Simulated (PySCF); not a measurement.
A GIAO shielding run with PySCF (density fitting, non-relativistic, gas phase) on `CO[C@@H]1C=N[C@@H](OC)C1`, C₆H₁₁NO₂:

```
$ OMP_NUM_THREADS=1 python probes_run.py task.json out

{"job": {"kind": "nmr", "xc": "KT2", "basis": "pcSseg-1", "pop": false}, "charge": 0, "multiplicity": 1}
C     -2.254670     0.253578    -1.128820
O     -1.590598    -0.348575    -0.059405
C     -0.233503    -0.572998    -0.293308
C      0.370995    -1.373362     0.835307
N      1.516806    -1.007543     1.235086
C      1.938757     0.134367     0.409172
O      2.831225    -0.286407    -0.577587
C      4.057861    -0.747510    -0.082050
C      0.673978     0.658984    -0.270350
H     -2.176676    -0.352208    -2.053408
H     -1.865247     1.265309    -1.351244
H     -3.315327     0.343683    -0.856677
H     -0.098696    -1.144959    -1.238118
H     -0.149903    -2.238514     1.268251
H      2.430329     0.881368     1.063610
H      4.685678    -1.003852    -0.946336
H      3.935908    -1.637829     0.557428
H      4.573134     0.033412     0.510687
H      0.192455     1.416334     0.366969
H      0.903308     1.096602    -1.250101
```

Hardware: 1 thread of an AMD EPYC 7R43 64-Core, shared host. The job also computes ring-centre shieldings.

(1) How large is the calculation?

(2) How long does it take, and how much memory does it need?

(3) And these other runs on the same molecule and hardware: GIAO shielding at PBE0/pcSseg-1?

## Answers

(1) 70 electrons, 208 basis functions and 1070 auxiliary functions.

(2) 120 s of wall time, with 16 SCF cycles; peak memory 0.69 GiB. Times on a shared host scatter by some tens of per cent.

(3) PBE0/pcSseg-1: 208 functions, 73 s.
